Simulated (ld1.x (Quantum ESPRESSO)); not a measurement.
arsenic: PAW pseudisation with PBEsol, scalar-relativistic reference atom.

- Element: As
- Generator: ld1.x (Quantum ESPRESSO) 7.5
- Type: PAW
- Functional: PBEsol
- Relativity: scalar-relativistic
- Frozen core: [Ne] 3s2
- Valence charge: 21
- Reference configuration: 3p6 3d10 4s1.5 4p3.5
- Partial waves: 4s (bound): rcut 1.60, rcutus 1.80 bohr; 4s channel at 2.4 Ry: rcut 1.60, rcutus 1.80 bohr; 3p (bound): rcut 0.85, rcutus 0.90 bohr; 4p (bound): rcut 0.85, rcutus 0.90 bohr; 3d (bound): rcut 0.85, rcutus 1.00 bohr; 3d channel at -2.6 Ry: rcut 0.85, rcutus 1.00 bohr
- Local potential: all-electron potential smoothed inside 0.75 bohr (lloc = -1)
- Core correction: a·sin(br)/r model core inside 0.50 bohr
- Augmentation charge: PSQ, inside the norm-conserving radii

All-electron outer shells of the reference configuration (PBEsol, scalar-relativistic, ld1.x):

| shell | level (eV) | outermost node (bohr) | outermost maximum (bohr) |
| --- | --- | --- | --- |
| 2p | -1303.84 | – | 0.14 |
| 3s | -190.77 | 0.25 | 0.52 |
| 3p | -134.33 | 0.22 | 0.52 |
| 3d | -41.48 | – | 0.47 |
| 4s | -14.95 | 0.73 | 1.61 |
| 4p | -5.53 | 0.78 | 1.97 |

(1) Does the potential have ghost states?

(2) Is the overlap operator S = 1 + Σ q|β⟩⟨β| positive definite (Bessel basis up to 400 Ry)?

(3) Tests: 3p6 3d10 4s2 4p3; 3p6 3d10 4s2 4p2; 3p6 3d10 4s2 4p1; 3p6 3d10 4s1 4p0; 3p6 3d9 4s2 4p3; 3p6 3d9 4s2 4p4; 3p5 3d10 4s2 4p3. Which has the largest error in its energy relative to the reference configuration, and how large is it?

Answers

(1) Ghost state, extra bound levels that the all-electron valence spectrum of the same l lacks: s at -1589.1 eV (p not tested). A true bound ghost makes a file unfit for plane-wave use.

(2) No: its lowest eigenvalue is -0.208, in the p channel, so the generalised eigenproblem breaks down once the basis is large enough.

(3) 3p5 3d10 4s2 4p3, with -104 meV (all-electron minus pseudo) on +139.52 eV.

Its overlap operator is not positive definite in a basis up to 400 Ry (lowest eigenvalue p -0.21), so the file is unfit for use: the generalised eigenproblem breaks down once the basis is large enough, and its test numbers describe a broken file.

Run time: the run behind this took 2.2 s (wall time) on one thread (processor not recorded).
